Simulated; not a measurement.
Results of a calculation; reference values are marked as such.
All-electron atom: Pu I in [Rn] 5f6 7s2.

Code: a radial shooting solver on a logarithmic mesh with Libxc functionals. Model: Dirac Kohn-Sham, B86b exchange with PBE correlation, spin-unpolarised, spherical densities, finite nucleus; open shells fill j = l - 1/2 first; Fermi nuclear charge, rms radius 5.8948 fm.

Energy parts (eV):
part                       energy
total                  -807405.55
kinetic                 998906.13
electron-nucleus      -2093242.09
Hartree                 300536.52
exchange-correlation    -13606.11

Orbitals (lengths in bohr, moments of r in powers of bohr; r(max) is where P^2 peaks):
| orbital | occ. | eigenvalue (eV) | r(max) |
|---|---|---|---|
| 1s1/2 | 2 | -121876.9 | 0.007817 |
| 2s1/2 | 2 | -22948.37 | 0.04699 |
| 2p1/2 | 2 | -22171.50 | 0.03331 |
| 2p3/2 | 4 | -17910.06 | 0.04250 |
| 3s1/2 | 2 | -5831.251 | 0.1327 |
| 3p1/2 | 2 | -5471.450 | 0.1227 |
| 3p3/2 | 4 | -4484.050 | 0.1409 |
| 3d3/2 | 4 | -3908.493 | 0.1081 |
| 3d5/2 | 6 | -3710.516 | 0.1130 |
| 4s1/2 | 2 | -1502.425 | 0.2951 |
| 4p1/2 | 2 | -1337.973 | 0.2907 |
| 4p3/2 | 4 | -1077.782 | 0.3258 |
| 4d3/2 | 4 | -814.5549 | 0.3132 |
| 4d5/2 | 6 | -767.0112 | 0.3232 |
| 4f5/2 | 6 | -420.7538 | 0.2735 |
| 4f7/2 | 8 | -408.1337 | 0.2779 |
| 5s1/2 | 2 | -334.3285 | 0.6099 |
| 5p1/2 | 2 | -269.2609 | 0.6260 |
| 5p3/2 | 4 | -206.1822 | 0.6981 |
| 5d3/2 | 4 | -110.4903 | 0.7505 |
| 5d5/2 | 6 | -101.1174 | 0.7739 |
| 6s1/2 | 2 | -48.3233 | 1.298 |
| 6p1/2 | 2 | -29.6392 | 1.417 |
| 6p3/2 | 4 | -19.8559 | 1.623 |
| 7s1/2 | 2 | -3.8527 | 3.507 |
| 5f5/2 | 6 | -2.0975 | 0.9855 |
| 5f7/2 | 0 | -1.1074 | 1.007 |

The highest occupied level is 5f5/2 at -2.098 eV. The density falls to 0.001 e/bohr^3 at r = 5.24 bohr. Summed over all electrons, <r^2> = 98.21 bohr^2, which gives a Langevin (diamagnetic) susceptibility term of -77.8 x 10^-6 cm^3/mol. For comparison, the ionisation energy in NIST's Atomic Spectra Database is 6.026 eV (measured). In exact Kohn-Sham theory the highest level is minus the ionisation energy, but local and semilocal functionals leave it too shallow, through self-interaction and a potential that decays too fast; potentials with the right tail come closer.

Beside tabulated values, note that spin-unpolarised runs miss the spin-polarisation part of the exchange energy of open shells.

Cost: the run behind this took 0.3 s of wall time on one thread (processor not recorded).
